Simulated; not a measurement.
Species: Fr2+. Configuration: [Hg] 6p5. Calculated with a radial shooting solver on a logarithmic mesh with Libxc functionals: Dirac Kohn-Sham, exchange-only PBE, spin-unpolarised, spherical densities, finite nucleus; open shells fill j = l - 1/2 first; Fermi nuclear charge, rms radius 5.6951 fm.

Radial electron density D(r) = 4 pi r^2 rho(r):

r (bohr),D(r) (e/bohr)
0.001051,18.31
0.001223,22.50
0.001413,27.22
0.001645,33.09
0.001915,39.95
0.002211,47.41
0.002575,56.30
0.002997,66.17
0.003489,76.83
0.00403,87.39
0.004691,98.57
0.005461,109.2
0.006307,118.1
0.007342,125.4
0.008548,129.9
0.009951,131.2
0.01149,129.4
0.01338,125.1
0.01558,119.9
0.01799,116.2
0.02094,116.1
0.02438,121.4
0.02838,132.5
0.03278,146.1
0.03816,159.3
0.04442,165.9
0.0513,162.9
0.05972,151.5
0.06952,138.4
0.08094,132.7
0.09347,138.4
0.1088,151.5
0.1267,158.9
0.1463,150.4
0.1703,126.4
0.1983,102.2
0.2308,93.95
0.2666,101.5
0.3103,110.5
0.3613,104.7
0.4172,84.20
0.4857,58.90
0.5655,41.77
0.6583,34.58
0.7603,31.45
0.8851,26.79
1.03,20.24
1.19,14.36
1.385,10.04
1.613,7.466
1.877,5.665
2.168,4.101
2.524,2.563
2.939,1.355
3.394,0.6243
3.951,0.2249
4.599,0.06322
5.354,0.01319
6.184,0.002170
7.199,0.0002203

D(r) has 4 maxima, at r = 0.00979, 0.0455, 0.127, 0.320 bohr, and minima at 0.0196, 0.0809, 0.227 bohr, inside which lie 2.06, 11.00, 30.06 electrons.

The run behind this took 0.18 s of wall time on one thread (processor not recorded).
